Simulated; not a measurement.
Q: All-electron atom: At3+ in [Hg] 6p1 7p1 (not the ground configuration). Calculated with a radial shooting solver on a logarithmic mesh with Libxc functionals: Dirac Kohn-Sham, PBE, spin-unpolarised, spherical densities, point nucleus; open shells fill j = l - 1/2 first. Some entries of the table are withheld. Estimate them.

orbital,occ.,eigenvalue (eV),<1/r> (bohr^-1)
1s1/2,2,-95793.69,107.4
2s1/2,2,-17377.89,26.72
2p1/2,2,-16709.50,26.64
2p3/2,4,-14108.70,20.80
3s1/2,2,-4265.615,9.780
3p1/2,2,-3963.695,9.682
3p3/2,4,-3377.365,8.149
3d3/2,4,-2887.484,8.051
3d5/2,6,-2764.240,7.719
4s1/2,2,-1031.216,4.167
4p1/2,2,-898.8690,4.055
4p3/2,4,-752.4387,3.526
4d3/2,4,-538.4098,3.335
4d5/2,6,-511.1131,3.218
4f5/2,6,(1),2.906
4f7/2,8,(2),2.862
5s1/2,2,-220.5025,1.771
5p1/2,2,-173.2546,(3)
5p3/2,4,-143.3881,(4)
5d3/2,4,-76.1413,1.206
5d5/2,6,-72.1626,1.164
6s1/2,2,-50.7662,0.7153
6p1/2,1,-38.6057,(5)
6p3/2,0,-34.0910,(6)
7p1/2,1,-16.1866,(7)
7p3/2,0,-15.0544,(8)

A: 
(1) 4f5/2 eigenvalue (eV): -232.2393
(2) 4f7/2 eigenvalue (eV): -225.7433
(3) 5p1/2 <1/r> (bohr^-1): 1.653
(4) 5p3/2 <1/r> (bohr^-1): 1.459
(5) 6p1/2 <1/r> (bohr^-1): 0.6264
(6) 6p3/2 <1/r> (bohr^-1): 0.5625
(7) 7p1/2 <1/r> (bohr^-1): 0.2911
(8) 7p3/2 <1/r> (bohr^-1): 0.2742

The calculation behind this took 0.2 s of wall time on one thread (processor not recorded).
